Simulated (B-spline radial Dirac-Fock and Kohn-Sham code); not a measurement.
## Photoemission from Pa²⁺ at 9420 eV, detector at θ = 54.7°, φ = 0°

System: protactinium as Pa²⁺, [Rn] 5f2 6d1. Calculated with a B-spline atomic structure program, using Dirac-Hartree-Slater photoionisation with a Latter tail; cross sections with all multipoles, angular parameters from the dipole term and its interference with E2. Thresholds are orbital energies of the model. For linearly polarised light dσ/dΩ = σ/(4π) [1 + β P₂(cos θ) + (δ + γ cos²θ) sin θ cos φ], with θ from the polarisation vector and φ the angle between the beam and the projection of the electron momentum on the plane normal to the polarisation. The dipole factor is 1 + βP₂ and the non-dipole term is the rest of the bracket. Open shells are filled statistically over j.

```
subshell  threshold (eV)   σ (kb)     β      γ       δ  dipole factor  non-dipole term  dσ/dΩ (kb/sr)
      3s          5349.1     5.65  1.82   0.40  -0.006          1.002           +0.103          0.497
   3p1/2          5016.4     8.35  1.57   0.01  -0.003          1.001           +0.002          0.666
   3p3/2          4172.7     15.9  1.66  -0.01   0.026          1.001           +0.020           1.29
   3d3/2          3629.5     12.4  1.32   0.78   0.138          1.001           +0.326           1.31
   3d5/2          3456.4     15.8  1.23   0.90   0.140          1.001           +0.360           1.71
      4s          1376.0     1.76  1.85  -0.05  -0.007          1.002           -0.019          0.138
   4p1/2          1224.1     2.25  1.66   0.15  -0.008          1.001           +0.034          0.186
   4p3/2          1004.0     4.02  1.76   0.22   0.025          1.002           +0.080          0.346
   4d3/2           757.2     2.62  1.38   1.07   0.114          1.001           +0.386          0.290
   4d5/2           716.3     3.35  1.23   1.13   0.127          1.001           +0.411          0.377
   4f5/2           390.7    0.480  0.85   1.54   0.357          1.001           +0.712         0.0654
   4f7/2           380.0    0.577  0.81   1.54   0.370          1.001           +0.721         0.0791
      5s           318.7    0.463  1.85  -0.10  -0.007          1.002           -0.033         0.0357
   5p1/2           259.5    0.541  1.68   0.20  -0.009          1.001           +0.048         0.0452
   5p3/2           207.4    0.939  1.78   0.28   0.024          1.002           +0.096         0.0820
   5d3/2           119.4    0.495  1.39   1.12   0.109          1.001           +0.396         0.0551
   5d5/2           111.6    0.626  1.22   1.17   0.125          1.001           +0.419         0.0708
   5f5/2           20.81  0.00631  0.84   1.54   0.352          1.001           +0.707       0.000857
   5f7/2           19.94  0.00740  0.80   1.53   0.366          1.001           +0.717        0.00101
      6s           63.36   0.0958  1.85  -0.11  -0.007          1.002           -0.036        0.00737
   6p1/2           45.91   0.0960  1.68   0.21  -0.009          1.001           +0.051        0.00804
   6p3/2           37.00    0.155  1.78   0.29   0.024          1.002           +0.099         0.0136
   6d3/2           17.30  0.00448  1.39   1.13   0.108          1.001           +0.397       0.000498
   6d5/2           16.61  0.00546  1.22   1.17   0.124          1.001           +0.421       0.000618
```
